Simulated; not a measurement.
Effect of the nuclear size on the fermium ion Fm+, [Rn] 5f12 7s1. Method: Dirac Kohn-Sham, LDA (Slater exchange, Perdew-Wang correlation), spin-unpolarised, spherical densities, finite nucleus; open shells fill j = l - 1/2 first; Fermi nuclear charge, rms radius 5.89 fm; computed with a radial shooting solver on a logarithmic mesh with Libxc functionals. The rms radius is varied about that value; shifts are against it.

| rms radius (fm) | total energy shift (eV) | density at nucleus (e/bohr^3) | 1s1/2 shift (meV) | 2s1/2 shift (meV) | 5p1/2 shift (meV) | 6s1/2 shift (meV) | 6p1/2 shift (meV) | 7s1/2 shift (meV) | 7p1/2 (empty) shift (meV) |
|---|---|---|---|---|---|---|---|---|---|
| 5.0083 | -222 | 1.355e+07 | -83700 | -15400 | -26.4 | -54.4 | -2.56 | -4.65 | 0.713 |
| 5.4615 | -109 | 1.276e+07 | -41000 | -7550 | -13.0 | -26.6 | -1.26 | -2.28 | 0.349 |
| 5.8852 | 0 | 1.212e+07 | 0.000 | 0.000 | 0.000 | 0.000 | 0.000 | 0.000 | 0.000 |
| 6.1383 | 66.2 | 1.177e+07 | 24900 | 4590 | 7.91 | 16.2 | 0.770 | 1.38 | -0.212 |
| 6.921 | 276 | 1.083e+07 | 104000 | 19100 | 33.1 | 67.5 | 3.23 | 5.77 | -0.881 |

Slopes of the eigenvalues against <r^2> in GHz/fm^2, as finite differences over the two radii next to the reference (eigenvalue slopes, not the field-shift constants of lines): 1s1/2 2030000, 2s1/2 374000, 5p1/2 642, 6s1/2 1320, 6p1/2 62.5, 7s1/2 113, 7p1/2 (empty) -17.3.

Time and hardware: 5 timed runs behind this took 0.21 s of wall time each, on one thread (processor not recorded).
